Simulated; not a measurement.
Compare A (`CC(C)[NH][Sn]([Cl])([Cl])[NH]C(C)C`) with its isomer B (`CC[N](C)[Sn]([Cl])([Cl])[N](C)CC`).

Program: an electronic-structure code. Geometries: PBE0-D4/def2-TZVP. ΔE: electronic, gas phase. CCSD(T)/CBS adds triple-zeta CCSD(T) − MP2 to the extrapolated MP2 energy (def2 sets, frozen cores). DFT in def2-TZVPP. B3LYP here is the variant with VWN-RPA as its local correlation; programs differ in this. Elements past krypton have def2 core potentials. For Sn outer-core shells are correlated without core-valence functions, which leaves a few kJ/mol of doubt a bond. Each species was taken in one conformer, which may not be the lowest.

A:

Z-matrix (Å, degrees):
```
C
C 1 1.516
H 1 1.095 2 112.1
H 1 1.093 2 110.4 3 -120.2
H 1 1.092 2 110.4 3 119.4
N 2 1.464 1 109.7 3 61.3
C 2 1.519 1 111.3 3 -178.6
H 2 1.101 1 108.0 3 -60.2
Sn 6 2.000 2 120.0 1 -56.9
H 6 1.014 2 111.3 1 173.4
H 7 1.093 2 110.6 1 60.0
H 7 1.093 2 110.3 1 -60.3
H 7 1.093 2 111.1 1 179.7
Cl 9 2.334 6 103.2 2 -156.7
N 9 2.000 6 116.9 2 79.9
Cl 9 2.334 6 111.9 2 -38.9
C 15 1.464 9 120.0 6 79.9
H 15 1.014 9 109.5 6 -149.6
C 17 1.516 15 109.7 9 -56.9
C 17 1.519 15 108.4 9 -178.6
H 17 1.101 15 111.3 9 62.6
H 19 1.093 17 110.4 15 -58.9
H 19 1.092 17 110.4 15 -179.2
H 19 1.095 17 112.1 15 61.3
H 20 1.093 17 111.1 15 -59.6
H 20 1.093 17 110.6 15 -179.2
H 20 1.093 17 110.3 15 60.5
```

B:

```xyz
27

C     0.335   -1.631   -1.654
C    -1.143   -1.788   -1.378
N    -1.626   -0.932   -0.307
C    -3.010   -1.204    0.027
Sn   -1.040    0.988   -0.317
Cl   -1.105    1.978   -2.427
Cl   -2.558    2.168    1.011
N     0.831    1.219    0.338
C     1.413    2.542    0.240
C     1.164    0.503    1.562
C     2.614    0.049    1.593
H     0.584   -0.632   -2.027
H     0.925   -1.812   -0.753
H     0.650   -2.342   -2.420
H    -1.714   -1.632   -2.307
H    -1.343   -2.823   -1.069
H    -3.092   -2.231    0.404
H    -3.362   -0.533    0.811
H    -3.689   -1.111   -0.833
H     1.077    3.038   -0.672
H     1.159    3.184    1.096
H     2.504    2.475    0.182
H     0.955    1.120    2.450
H     0.520   -0.380    1.635
H     3.305    0.894    1.594
H     2.806   -0.533    2.498
H     2.840   -0.574    0.724
```

(1) Which is lower in electronic energy at CCSD(T)/CBS, and by how much? (Estimate.)

(2) Give E(B) − E(A) in kcal/mol with ωB97M-V, PBE0-D4, CCSD/def2-TZVPP, r2SCAN-D4, B3LYP-D4, CCSD(T)/def2-SVP, CCSD(T)/def2-TZVPP. (Best estimate.)

Largest T1 diagnostic: 0.012.

## Answers

(1) Computed: A, by 21.1 kcal/mol.

(2) Computed: ωB97M-V 21.1, PBE0-D4 20.1, CCSD/def2-TZVPP 21.3, r2SCAN-D4 21.1, B3LYP-D4 18.9, CCSD(T)/def2-SVP 17.7, CCSD(T)/def2-TZVPP 21.0. None reverses the order clearly.

From PBE to PBE0 (25 % exact exchange), in def2-TZVPP and without D4, E(B) − E(A) moves by +1.0 kcal/mol. The D4 term adds −1.4 kcal/mol with B3LYP and −0.8 kcal/mol with PBE0; it sums over pairs of atoms, weighted by their polarisabilities, and B3LYP, whose exchange is more repulsive, gets the larger term.

Wall-clock times of runs on species here (27 atoms): PBE0-D4/def2-TZVPP single point (2 runs), 2.7 to 7 s each; B97M-V/def2-TZVPP single point (2 runs), 3.7 to 7 s each; B3LYP-D4/def2-TZVPP single point (2 runs), 3.8 to 11 s each; wB97M-V/def2-TZVPP single point (2 runs), 5.5 to 12 s each; PBE0-D4/def2-TZVP relaxation (2 runs), 27 to 34 s each; CCSD(T)/def2-TZVPP single point (2 runs), 99 s to 1.7 min each. They ran on one NVIDIA H100 GPU, with 11 threads of AMD EPYC 7R13. The hosts were shared with other jobs. The program was a development build.
